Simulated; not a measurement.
The gradient vanishes at this geometry of [YH2]+.

```xyz
3

Y      0.0000     0.0000     0.0000
H      0.0000     0.0000     1.9964
H      0.0000     0.0000    -1.9964
```
Charge +1, spin multiplicity 1.

Q: Is this stationary point a minimum or a saddle point for MP2/def2-TZVP with def2 ECPs, restricted, no frozen orbitals? Give the evidence from the Hessian.

A: Saddle of order 2, 760i, 760i cm⁻¹. Modes (cm⁻¹): 760i, 760i, 1469, 1673. The lowest imaginary mode moves mainly H2, H3. Stepping along it and relaxing lowers the energy by 22.2 kcal/mol: the bonds are kept, in a shape that is bent, 108° (that point against this one: H–Y 1.89 against 2.00 Å; sorted bond angles differing by up to 72°), and the point group is then C2v (minimum).
